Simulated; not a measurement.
# Worked example: CBrF3 + B(OH)F2 → CHF3O + BBrF2

Species: CBrF3 (bromofluoroform) `FC(F)(F)Br`, singlet; B(OH)F2, singlet; CHF3O `OC(F)(F)F`, singlet; BBrF2 `FB(F)Br`, singlet. The partners trade Br for OH: C–Br and B–OH bonds give way to C–OH and B–Br.

Shapes, held fixed at every level: PBE0-D4/def2-TZVP. Programs: an electronic-structure code. The zero-point and thermal change to 298 K, harmonic and unscaled (PBE0-D4/def2-TZVP), is +0.4 kJ/mol.

At CCSD(T)/def2-TZVPP; 1 Eh = 2625.50 kJ/mol:

```
species   energy (Eh)
  CBrF3  -2909.963939
B(OH)F2   -300.191579
  CHF3O   -413.014499
  BBrF2  -2797.137381
```

Question: Work out ΔH(298 K) of the reaction at this level.

Answer: 
1. Products less reactants: (-413.014499) + (-2797.137381) − [(-2909.963939) + (-300.191579)] = 0.003638 Eh = +9.6 kJ/mol.
2. With the thermal change: +9.6 + (+0.4) = +10.0 kJ/mol.

Other levels give -5.3 (MP2/def2-SVP) to +15.2 kJ/mol (B2PLYP/def2-TZVPP). No measured value is set beside it here. Relativity is left out for Br. Outer-core shells of Br are correlated in most correlated rows, in sets that cover them unevenly.

Timing: 32 timed runs behind this (inputs of 4 to 6 atoms) needed 0.7 to 60 s of wall time each (median 2.5 s), on 2 to 4 threads of various Arm Neoverse and Intel Xeon processors (where recorded). Some hosts were shared with other jobs. The program was a development build.
